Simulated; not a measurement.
**Ligand exchange: CH6F2Si2 + CBr3F → Si2H3F3 + C2H3Br3**

Species: CH6F2Si2 `C[SiH](F)[SiH2]F`, singlet; CBr3F (tribromofluoromethane) `FC(Br)(Br)Br`, singlet; Si2H3F3 `F[SiH2][SiH](F)F`, singlet; C2H3Br3 `CC(Br)(Br)Br`, singlet. The partners trade CH3 for F: Si–CH3 and C–F bonds give way to Si–F and C–CH3.

Shapes, held fixed at every level: PBE0-D4/def2-TZVP. Flexible molecules stand in one conformer, not always the lowest. Programs: an electronic-structure code. Electronic energies: no zero-point or thermal term.

```json
{"level": "HF/def2-TZVPP", "kind": "Hartree–Fock", "ΔE (kJ/mol)": "-211.9", "less CCSD(T)/def2-TZVPP": "-4.8"}
{"level": "PBE-D4/def2-TZVPP", "kind": "GGA", "ΔE (kJ/mol)": "-173.4", "less CCSD(T)/def2-TZVPP": "+33.7"}
{"level": "r2SCAN-D4/def2-TZVPP", "kind": "meta-GGA", "ΔE (kJ/mol)": "-185.2", "less CCSD(T)/def2-TZVPP": "+21.9"}
{"level": "PBE0-D4/def2-TZVPP", "kind": "global hybrid", "ΔE (kJ/mol)": "-185.1", "less CCSD(T)/def2-TZVPP": "+22.0"}
{"level": "B2PLYP/def2-TZVPP", "kind": "double hybrid", "ΔE (kJ/mol)": "-199.9", "less CCSD(T)/def2-TZVPP": "+7.2"}
{"level": "MP2/def2-TZVPP", "kind": "perturbation theory", "ΔE (kJ/mol)": "-220.5", "less CCSD(T)/def2-TZVPP": "-13.4"}
{"level": "CCSD/def2-TZVPP", "kind": "coupled cluster or CI", "ΔE (kJ/mol)": "-209.2", "less CCSD(T)/def2-TZVPP": "-2.1"}
{"level": "CCSD(T)/def2-TZVPP", "kind": "coupled cluster or CI", "ΔE (kJ/mol)": "-207.1", "less CCSD(T)/def2-TZVPP": "0.0"}
```

The highest level, CCSD(T)/def2-TZVPP, gives ΔE = -207.1 kJ/mol; the levels span -220.5 to -173.4. The column of differences is taken from that level and isn't an error. No measured value is set beside it here. Relativity is left out for Br unless named. Correlated rows may include outer-core shells of Br, which these sets cover unevenly.

Time and hardware: 23 timed runs behind this (inputs of 5 to 11 atoms) needed 1.6 s to 3.2 min of wall time each (median 6 s), on 2 to 4 threads of various AMD EPYC and Arm Neoverse processors, plus one NVIDIA H100 GPU for 2 of the runs. Among them: PBE-D4/def2-TZVPP single point (4 runs), 1.6 to 9.5 s each on 2 to 4 threads; PBE0-D4/def2-TZVP vibrational analysis (3 runs), 96 s to 2.2 min each on 2 to 4 threads, plus one NVIDIA H100 GPU for one of the runs. Each time covers all that its run computed. The hosts and some GPUs were shared with other jobs. The program was a development build.
